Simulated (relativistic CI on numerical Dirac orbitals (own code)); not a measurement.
## Calculated levels, Lr42+

Method of calculation: Dirac-Coulomb-Breit CI, KLI orbitals optimised for each configuration, QED by a radiative potential, unscaled Slater integrals (own radial code, finite nucleus).

Configurations in the expansion (outside the closed core [Kr]): 4d¹⁰4f¹⁴5s, 4d¹⁰4f¹⁴5p, 4d¹⁰4f¹⁴5d, 4d¹⁰4f¹³5s², 4d¹⁰4f¹⁴5f, 4d¹⁰4f¹⁴5g, 4d¹⁰4f¹³5s5p, 4d¹⁰4f¹³5s5d, 4d¹⁰4f¹⁴6s, 4d⁹4f¹⁴5s², 4d¹⁰4f¹⁴6p, 4d¹⁰4f¹³5s5f, 4d¹⁰4f¹⁴6d, 4d⁹4f¹⁴5s5p, 4d¹⁰4f¹³5s6s, 4d¹⁰4f¹⁴6f, 4d¹⁰4f¹³5s5g. Double excitations out of closed p, d and f shells are left out; levels of such configurations are missing from the list, as are those of other unlisted configurations, and high levels can miss mixing partners.

The lowest level is 4d¹⁰4f¹⁴5s ²S1/2, with 100 % of that term; Hund's rules for 4d¹⁰4f¹⁴5s give ²S with J = 1/2, in agreement.

```tsv
No.	Configuration	Term	J	E (10³ cm⁻¹)	%	jj configuration (%)
1	4d¹⁰4f¹⁴5s	²S	1/2	0.0	100	5s (100)
2	4d¹⁰4f¹⁴5p	²P°	1/2	745.9	100	5p1/2 (100)
3	4d¹⁰4f¹⁴5p	²P°	3/2	2021.7	100	5p3/2 (100)
4	4d¹⁰4f¹³5s²	²F°	7/2	2354.5	100	4f7/2^7 (100)
5	4d¹⁰4f¹³5s²	²F°	5/2	2540.3	100	4f5/2^5 4f7/2^8 (100)
6	4d¹⁰4f¹³5s5p	⁴D	7/2	3014.7	32	4f7/2^7 5s 5p1/2 (100)
7	4d¹⁰4f¹³5s5p	²G	9/2	3070.3	40	4f7/2^7 5s 5p1/2 (100)
8	4d¹⁰4f¹³5s5p	²G	7/2	3070.8	33	4f7/2^7 5s 5p1/2 (99)
9	4d¹⁰4f¹³5s5p	²D	5/2	3073.2	38	4f7/2^7 5s 5p1/2 (99)
10	4d¹⁰4f¹⁴5d	²D	3/2	3164.4	99	5d3/2 (99)
11	4d¹⁰4f¹³5s5p	⁴G	5/2	3202.3	55	4f5/2^5 4f7/2^8 5s 5p1/2 (100)
12	4d¹⁰4f¹³5s5p	²G	7/2	3257.8	42	4f5/2^5 4f7/2^8 5s 5p1/2 (100)
13	4d¹⁰4f¹³5s5p	²D	5/2	3261.0	29	4f5/2^5 4f7/2^8 5s 5p1/2 (99)
14	4d¹⁰4f¹³5s5p	⁴F	3/2	3265.4	46	4f5/2^5 4f7/2^8 5s 5p1/2 (99)
15	4d¹⁰4f¹⁴5d	²D	5/2	3396.2	100	5d5/2 (100)
16	4d¹⁰4f¹³5s5p	⁴G	11/2	4298.5	100	4f7/2^7 5s 5p3/2 (100)
17	4d¹⁰4f¹³5s5p	²D	3/2	4313.4	73	4f7/2^7 5s 5p3/2 (99)
18	4d¹⁰4f¹³5s5p	⁴D	5/2	4318.3	39	4f7/2^7 5s 5p3/2 (99)
19	4d¹⁰4f¹³5s5p	²F	7/2	4326.0	34	4f7/2^7 5s 5p3/2 (100)
20	4d¹⁰4f¹³5s5p	⁴F	9/2	4327.1	56	4f7/2^7 5s 5p3/2 (100)
21	4d¹⁰4f¹³5s5p	²D	5/2	4412.3	69	4f7/2^7 5s 5p3/2 (99)
22	4d¹⁰4f¹³5s5p	²G	9/2	4418.7	72	4f7/2^7 5s 5p3/2 (99)
23	4d¹⁰4f¹³5s5p	²F	7/2	4440.5	69	4f7/2^7 5s 5p3/2 (99)
24	4d¹⁰4f¹³5s5p	⁴D	1/2	4472.3	100	4f5/2^5 4f7/2^8 5s 5p3/2 (100)
25	4d¹⁰4f¹³5s5p	⁴D	3/2	4489.3	61	4f5/2^5 4f7/2^8 5s 5p3/2 (99)
26	4d¹⁰4f¹³5s5p	²G	9/2	4498.3	61	4f5/2^5 4f7/2^8 5s 5p3/2 (99)
27	4d¹⁰4f¹³5s5p	⁴F	5/2	4509.0	49	4f5/2^5 4f7/2^8 5s 5p3/2 (99)
28	4d¹⁰4f¹³5s5p	⁴F	7/2	4513.2	32	4f5/2^5 4f7/2^8 5s 5p3/2 (100)
29	4d¹⁰4f¹³5s5p	²D	3/2	4594.3	73	4f5/2^5 4f7/2^8 5s 5p3/2 (99)
30	4d¹⁰4f¹³5s5p	²G	7/2	4607.3	70	4f5/2^5 4f7/2^8 5s 5p3/2 (100)
31	4d¹⁰4f¹³5s5p	²F	5/2	4625.1	71	4f5/2^5 4f7/2^8 5s 5p3/2 (99)
32	4d¹⁰4f¹⁴5f	²F°	5/2	4786.5	100	5f5/2 (100)
33	4d¹⁰4f¹⁴5f	²F°	7/2	4848.5	100	5f7/2 (100)
34	4d¹⁰4f¹³5s5d	⁴P°	5/2	5469.4	62	4f7/2^7 5s 5d3/2 (98)
35	4d¹⁰4f¹³5s5d	²H°	9/2	5496.3	50	4f7/2^7 5s 5d3/2 (100)
36	4d¹⁰4f¹³5s5d	²P°	3/2	5501.2	42	4f7/2^7 5s 5d3/2 (98)
37	4d¹⁰4f¹³5s5d	⁴F°	7/2	5506.1	39	4f7/2^7 5s 5d3/2 (99)
38	4d¹⁰4f¹³5s5d	²H°	11/2	5511.8	44	4f7/2^7 5s 5d3/2 (98)
39	4d¹⁰4f¹³5s5d	²F°	5/2	5526.9	33	4f7/2^7 5s 5d3/2 (98)
40	4d¹⁰4f¹³5s5d	⁴G°	9/2	5533.1	30	4f7/2^7 5s 5d3/2 (98)
41	4d¹⁰4f¹³5s5d	²G°	7/2	5537.0	40	4f7/2^7 5s 5d3/2 (98)
42	4d¹⁰4f¹⁴6s	²S	1/2	5620.7	100	6s (100)
43	4d¹⁰4f¹³5s5d	⁴H°	7/2	5673.9	84	4f5/2^5 4f7/2^8 5s 5d3/2 (99)
44	4d¹⁰4f¹³5s5d	²D°	3/2	5682.8	24	4f5/2^5 4f7/2^8 5s 5d3/2 (91)
45	4d¹⁰4f¹³5s5d	⁴D°	1/2	5695.6	55	4f5/2^5 4f7/2^8 5s 5d3/2 (75)
```

Energies count from the lowest computed level; ° marks odd parity. Filled j subshells are mostly left out of the jj labels.

The mean weight of the leading LS term, summed over parents, in these 45 levels is 63 %, and that of the leading jj configuration (from the same eigenvectors) 99 %, so jj coupling describes them better and the LS labels are nominal.

At this charge energies of transitions that change n are usually good to better than 1 %, and those within a shell (Δn = 0) to a few per cent.

LS names give the leading component of a level, which can be under half, so a name can repeat, a term be missing and a line seem to break the LS rules.

Time and hardware: the run behind this took 1.9 s of wall time on one thread of Arm Neoverse N1. The host was shared with other jobs, which can slow a run.
